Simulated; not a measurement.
Reactions of CH6OSSi (`CO[SiH2]S`).

Computed with an electronic-structure code on PBE0-D4/def2-TZVP structures; ΔE is electronic, products minus reactants. CCSD(T)/CBS is the MP2 limit (def2-TZVPP, def2-QZVPP) plus CCSD(T) − MP2 in def2-TZVPP, frozen cores. This one scheme is used for every species. Functionals use def2-TZVPP. B3LYP here is the variant with VWN-RPA as its local correlation; programs differ in this. Triplets are unrestricted, without spin–orbit coupling. For Se outer-core shells are correlated without core-valence functions, which leaves a few kJ/mol of doubt a bond. Scalar relativity is left out up to krypton. One conformer a species, not always the lowest.

| reaction | MP2/CBS(def2) (eV) | B3LYP-D4 (eV) | PBE-D4 (eV) | ωB97M-V (eV) | CCSD(T)/CBS(def2) (eV) |
| --- | --- | --- | --- | --- | --- |
| `CO[SiH2]S` + `[SiH3]S` → `CO[SiH2]S[SiH3]` + H₂S | -0.18 | -0.16 | -0.16 | -0.15 | -0.16 |
| `CO[SiH2]S` → `CS[SiH2]O` | -0.59 | -0.46 | -0.52 | -0.49 | -0.52 |
| `CO[SiH2]S` + H₂Se → `S[SiH2][SeH]` + CH₃OH | 0.28 | 0.36 | 0.22 | 0.36 | 0.32 |
| `CO[SiH2]S` → `[SiH3]S` + `C=O` | 2.21 | 2.02 | 2.00 | 2.10 | 2.10 |
| `CO[SiH2]S` → `C[SiH](O)S` | -1.27 | -1.12 | -1.17 | -1.19 | -1.19 |
| `CO[SiH2]S` + H₂ → `[SiH3]S` + CH₃OH | 0.89 | 0.81 | 0.73 | 0.80 | 0.80 |
| `CO[SiH2]S` + `C[SeH]` → `C[Se][SiH2]S` + CH₃OH | 0.19 | 0.28 | 0.12 | 0.29 | 0.24 |
| `CO[SiH2]S` + CH₃NH₂ → `CN[SiH2]OC` + H₂S | -0.05 | -0.09 | 0.00 | -0.08 | -0.06 |
| `CO[SiH2]S` + `C[CH2][AlH][SH]` → `C[CH](C)[AlH][SH]` + `O[SiH2]S` | -0.62 | -0.47 | -0.53 | -0.52 | -0.56 |
| `CO[SiH2]S` → `[CH2]` (triplet) + `O[SiH2]S` | 3.94 | 3.86 | 3.95 | 3.92 | 3.86 |

Largest T1 diagnostic: 0.015, for `C=O`.

Wall-clock times of runs on species here (2 to 14 atoms): PBE-D4/def2-TZVPP single point (19 runs), 0.1 to 7 s each on 2 to 4 threads, plus one NVIDIA H100 GPU for one of the runs; PBE0-D4/def2-TZVP vibrational analysis (17 runs), 0.15 s to 6.4 min each on 2 to 4 threads, plus one NVIDIA H100 GPU for one of the runs. They ran on various AMD EPYC and Arm Neoverse processors (where recorded). Some hosts and some GPUs were shared with other jobs. The program was a development build.
